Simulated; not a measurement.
Saddle point of CH₇FSi₂, singlet (CH₇FSi₂ ([CH3][SiH2][SiH2][F]) → CH₅FSi ([CH3][SiH2][F]) + SiH₂; bonds formed: Si1–F3; bonds broken: Si1–Si2, Si2–F3), PBE0-D4/def2-TZVP structure:

```csv
atom,x (Å),y (Å),z (Å)
Si1,-0.5821,-0.6707,-0.1870
Si2,1.0873,0.8690,-1.2888
F3,1.1043,-0.9423,-0.8536
H4,2.3944,1.2705,-0.6660
H5,1.4770,0.7638,-2.7349
H6,-0.6198,-2.1310,0.1216
H7,-1.6444,-0.4591,-1.2005
C8,-0.7797,0.2022,1.4467
H9,0.1683,0.1977,1.9915
H10,-1.0933,1.2375,1.3152
H11,-1.5120,-0.3376,2.0557
```

Energies are electronic, without zero-point energy. Barriers and step energies count from the start structure reached by relaxing down the imaginary mode; all methods use the PBE0-D4 structures, on which another method's saddle can fall below an end. Computed with an electronic-structure code (basis: def2-TZVPP, with def2-QZVPP for the basis limit); correlated methods freeze the cores. B3LYP uses VWN-RPA correlation. Extrapolation: Hartree–Fock as exp(−7.88 √X), correlation as X^−2.97.

| method | barrier (kcal/mol) | step energy (kcal/mol) |
| --- | --- | --- |
| SPW92 | 46.13 | 45.80 |
| PBE-D4 | 48.05 | 45.46 |
| BLYP-D4 | ? | 41.08 |
| r2SCAN-D4 | 51.36 | 47.43 |
| B97M-V | 51.01 | 43.39 |
| PBE0-D4 | 52.01 | 47.24 |
| B3LYP-D4 | 51.59 | 43.01 |
| r2SCAN0-D4 | 53.71 | 47.97 |
| BHLYP-D4 | 55.66 | 44.41 |
| CAM-B3LYP-D4 | 52.97 | 43.63 |
| wB97X-V | 53.44 | 46.21 |
| wB97M-V | 49.24 | 41.15 |
| B2PLYP | 52.88 | 44.31 |
| PBE-QIDH | ? | 48.27 |
| RPA on PBE | ? | 41.31 |
| HF | 62.68 | 44.74 |
| MP2 | 53.59 | 46.02 |
| CCSD | 54.67 | 43.80 |
| CCSD(T) | 52.96 | 43.86 |

Question: Fill in the withheld barriers. (Judge from chemistry; the value comes from the calculation.)

Answer: Computed: RPA on PBE 50.57; BLYP-D4 48.42; PBE-QIDH 54.62 kcal/mol. Each is the energy of the saddle less that of the start structure, by the same method.

For comparison, the barrier by CCSD(T) at an estimated basis limit (MP2 extrapolated from triple and quadruple zeta, plus CCSD(T) − MP2 in triple zeta) is 52.91 kcal/mol.

The T1 diagnostic stays at or below 0.013.

Losses and insertions of silylenes and their heavier kin drive the gas-phase chemistry of silicon and germanium vapour deposition.

Labels in which every atom is bracketed show which atoms are joined, not bond orders.

For scale, one of the runs: CCSD(T)/def2-TZVPP, 244 basis functions, launched by `dft run in.yaml --threads 4 --pin off --events-out ev --progress --plain --max-ram 9574MiB`. Hardware: 4 CPU threads of an Arm Neoverse V2, shared host. Wall time 82 s; peak host memory 4.6 GiB.
